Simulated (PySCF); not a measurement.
Cartesian coordinates in Å; atom numbers follow the order of the lines, from 1:
```xyz
5

F    -0.627    1.381   -0.274
Ge    0.148   -0.164   -0.127
Br    2.409    0.201   -0.117
H    -0.268   -0.747    1.225
H    -0.220   -0.970   -1.375
```

Geometry: PBE0-D3(BJ)/def2-SVP; GIAO shifts from PySCF 2.14, gas phase, non-relativistic, averaged over equivalent atoms.

At PBE0/pcSseg-1 (109 basis functions, 6.4 s wall time on 1 thread of an Arm Neoverse V2, shared host):
```csv
atoms,δ (ppm)
F1,-184.5
Ge2,63.2
Br3,39.9
H4/H5,6.24
```

δ = σ(ref) − σ, references computed at the same level: 19F (σref 177.25) vs CFCl3; 73Ge (σref 1330.28) against GeMe4; 79Br (σref 2584.45) against HBr; TMS for 1H (σref 31.27).

Task: Estimate the result of repeating the calculation with WP04/pcSseg-2.

Result: 
```
atoms  δ at WP04/pcSseg-2  change
   F1              -184.4    +0.1
  Ge2                18.4   -44.8
  Br3                18.7   -21.2
H4/H5                5.80   -0.44
```

Chemical shifts δ = σref − σ; 19F (177.34 ppm) vs CFCl3; GeMe4 for 73Ge (1281.65 ppm); HBr for 79Br (2469.52 ppm); TMS for 1H (31.61 ppm), all at this level.

The largest change is at Ge2 (germanium bonded to Br, F, 2 H). Cost: 190 basis functions, 13 s wall time on 1 thread of an Arm Neoverse V2, shared host.

Relativistic effects, spin–orbit coupling among them, are left out; they matter for Br, Ge and for the light atoms bonded to it. Unscaled 19F shifts against computed CFCl3 carry errors that often reach 10 to 50 ppm.
